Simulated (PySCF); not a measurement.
# Magnetisability: [closo-3-(CF3)B8H7]2-, charge -2

Geometry (Å), atoms numbered from 1 in this order:
```xyz
19

B     0.8150   -0.5710    1.1414
B    -0.8078   -0.5746    1.1448
B    -0.0018    0.3110   -1.4351
B     0.0003   -1.3068   -1.4844
B    -0.0031    0.6977    0.1706
B     0.0050   -1.8226    0.1231
B     1.2811   -0.6035   -0.4685
B    -1.2790   -0.6022   -0.4641
H     1.5953   -0.5758    2.0846
H    -1.5849   -0.5830    2.0905
H    -0.0042    1.1052   -2.3670
H    -0.0008   -2.0567   -2.4588
C    -0.0056    2.2425    0.6461
F    -1.0803    3.0142    0.2171
F     1.0769    3.0114    0.2321
F    -0.0147    2.5368    2.0195
H     0.0076   -3.0140    0.4324
H     2.4585   -0.6040   -0.8165
H    -2.4574   -0.6048   -0.8078
```

Total charge -2.

Level of theory: GIAO B3LYP/def2-SVP magnetisability, rotational g tensor and spin-rotation constants, non-relativistic, gas phase (PySCF 2.14.0). Geometry: GFN2-xTB.

For an ion the centre-of-mass motion in the field is neglected. The highest occupied orbital is unbound at this level, so the values depend on the basis.

(1) How diamagnetic is it, and how anisotropic?

(2) Split it along the inertial axes a, b, c into diamagnetic and paramagnetic parts about the centre of mass, with the quadrupole moment.

(3) And the rotational g tensor?

Answers

(1) Isotropic -2024 × 10⁻³⁰ J/T², or -121.9 × 10⁻⁶ cm³/mol; principal values -2350, -2276, -1446 × 10⁻³⁰ J/T², anisotropy 869 × 10⁻³⁰ J/T² (root of half the summed squared differences of the principal values). The susceptibility is in cgs units.

(2) 
```tsv
axis	χ (10⁻⁶ cm³/mol)	diamagnetic (10⁻⁶ cm³/mol)	paramagnetic (10⁻⁶ cm³/mol)	summed x² of all electrons (Å²)	quadrupole Θ (D Å)
a	-136.1	-758.5	622.4	297.6	-23.00
b	-92.4	-1604.8	1512.4	98.1	+6.28
c	-137.0	-1678.9	1541.9	80.7	+16.72
```
Anisotropies 2χaa − χbb − χcc = -42.8 and 2χbb − χaa − χcc = +88.3 × 10⁻⁶ cm³/mol. Θ is traceless in Buckingham's convention.

(3) 
```csv
axis,rotational constant (GHz),g,nuclear part,electronic part
a,1.9884,-0.0340,0.5474,-0.5814
b,0.7664,-0.0351,0.5095,-0.5445
c,0.7330,-0.0203,0.5107,-0.5309
```
Asymmetric top; isotopes 11B, 12C, 19F, 1H; no vibrational averaging.

The PySCF run behind this (19 atoms in its input) took 47 s of wall time on one thread of Arm Neoverse V1, with a peak memory of 0.99 GiB. The host was shared with other jobs.
